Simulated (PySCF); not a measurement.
One of the candidates below gave these computed data.

| technique | computed result |
| --- | --- |
| 1H NMR | chemical shifts (computed TMS as zero) by class: 5.79 (1 H), 4.16 (1 H), 4.11 (1 H), 3.91 (1 H), 3.88 (1 H), 3.31 (1 H), 2.99 (1 H), 1.77 (1 H), 1.33 (3 H), 0.45 (3 H) ppm [GIAO PBE0/pcSseg-1] |
| 13C NMR | chemical shifts (computed TMS as zero) by class: 59.0 (1 C), 20.4 (1 C), -8.0 (1 C) ppm [GIAO PBE0/pcSseg-1] |
| Dipole | 1.88 D [PBE0/pcSseg-1] |
| NMR, other nuclei | isotropic shieldings of nuclei other than C and H, by class: 271 (1 O), 288 (1 O), 352 (1 Si), 425 (1 Si), 491 (1 Si) ppm [GIAO PBE0/pcSseg-1] |
| Rotational structure | rotational constants A, B, C: 1.953, 0.524, 0.496 GHz [GFN2-xTB] |

The electronic properties come from PySCF, for the isolated species, density fitting. Levels stand in brackets. Geometry: GFN2-xTB, one conformer, isolated molecule. NMR values are class means; diastereotopic atoms form classes of their own.

**Question.** Which candidate is it?
A. `C[Si](C)(C)O[SiH2][SiH3]`
B. `CCO[Si@@H](O)[SiH2][SiH2]C`
C. `CCOC([SiH3])([SiH3])[SiH3]`
D. `COCO[SiH2]C([SiH3])[SiH3]`

**Answer.** B. It is `CCO[Si@@H](O)[SiH2][SiH2]C`. Numbering: `[CH3:1][CH2:2][O:3][Si@@H:4]([OH:5])[SiH2:6][SiH2:7][CH3:8]`. Its formula, C3H14O2Si3, gives 0 degrees of unsaturation, so no ring and no π bond. 3 carbons fall into 3 classes; from least to most shielded: sp3 carbon bound to oxygen [C2] (59.0 ppm), methyl carbon [C1] (20.4 ppm), Si-methyl carbon [C8] (-8.0 ppm). Hydrogen classes from least to most shielded: 1 H on an oxygen-bound silicon, Si4 (5.79 ppm), 1 H on an SiH2 silicon, Si7 (4.16 ppm), 1 H on an SiH2 silicon, Si7 (4.11 ppm), 1 H on an sp3 carbon bound to oxygen, C2 (3.91 ppm), 1 H on an sp3 carbon bound to oxygen, C2 (3.88 ppm), 1 H on an SiH2 silicon, Si6 (3.31 ppm), 1 H on an SiH2 silicon, Si6 (2.99 ppm), 1 H on a silanol oxygen, O5 (1.77 ppm), 3 H on a methyl carbon, C1 (1.33 ppm, a mean of values up to 0.5 ppm apart in this geometry), 3 H on an Si-methyl carbon, C8 (0.45 ppm, a mean of values up to 0.8 ppm apart in this geometry). The other shieldings belong to: 271 ppm, silyl ether oxygen [O3]; 288 ppm, silanol oxygen [O5]; 352 ppm, oxygen-bound silicon [Si4]; 425 ppm, SiH2 silicon [Si7]; 491 ppm, SiH2 silicon [Si6]. The optimised geometry has point group C1 and is an asymmetric top.

The others, at the same levels:
- `COCO[SiH2]C([SiH3])[SiH3]` fails: its computed 13C shifts are 94.7 (1 C), 56.5 (1 C), -15.1 (1 C) ppm, 1H shifts are 5.05 (2 H), 4.92 (2 H), 4.02 (6 H), 3.58 (3 H), -0.44 (1 H) ppm and rotational constant A is 2.057 GHz (against 1.953 GHz).
- `CCOC([SiH3])([SiH3])[SiH3]` fails: its computed 13C shifts are 70.1 (1 C), 54.1 (1 C), 18.7 (1 C) ppm, 1H shifts are 4.15 (9 H), 3.68 (2 H), 1.31 (3 H) ppm and rotational constant A is 1.447 GHz (against 1.953 GHz).
- `C[Si](C)(C)O[SiH2][SiH3]` fails: it has 1 carbon class against 3; its computed 13C shifts are 2.3 (3 C) ppm, 1H shifts are 5.69 (2 H), 3.38 (3 H), 0.08 (9 H) ppm and rotational constant A is 2.174 GHz (against 1.953 GHz).

Each candidate is one conformer, not necessarily the lowest. Dipoles, sizes and rotational constants follow the conformer. The torsions of the flexible species, by atom-mapped SMILES:
- `[CH3:1][O:2][CH2:3][O:4][SiH2:5][CH:6]([SiH3:7])[SiH3:8]`: C1–O2–C3–O4 -69°, O2–C3–O4–Si5 -50°, C3–O4–Si5–C6 -177°, O4–Si5–C6–Si7 -178°
- `[CH3:1][CH2:2][O:3][C:4]([SiH3:5])([SiH3:6])[SiH3:7]`: C1–C2–O3–C4 180°, C2–O3–C4–Si5 180°
- `[CH3:1][Si:2]([CH3:3])([CH3:4])[O:5][SiH2:6][SiH3:7]`: C1–Si2–O5–Si6 -48°, Si2–O5–Si6–Si7 62°

The conformers of `CCO[Si@@H](O)[SiH2][SiH2]C` aren't listed.

Cost: 4 timed runs behind this (PBE0/pcSseg-1 NMR shielding; inputs of 21 to 22 atoms) took 40 s to 1.8 min of wall time each, on one thread of Arm Neoverse N1 or Intel Xeon at 2.7 GHz (where recorded). Some hosts were shared, so the times are rough.
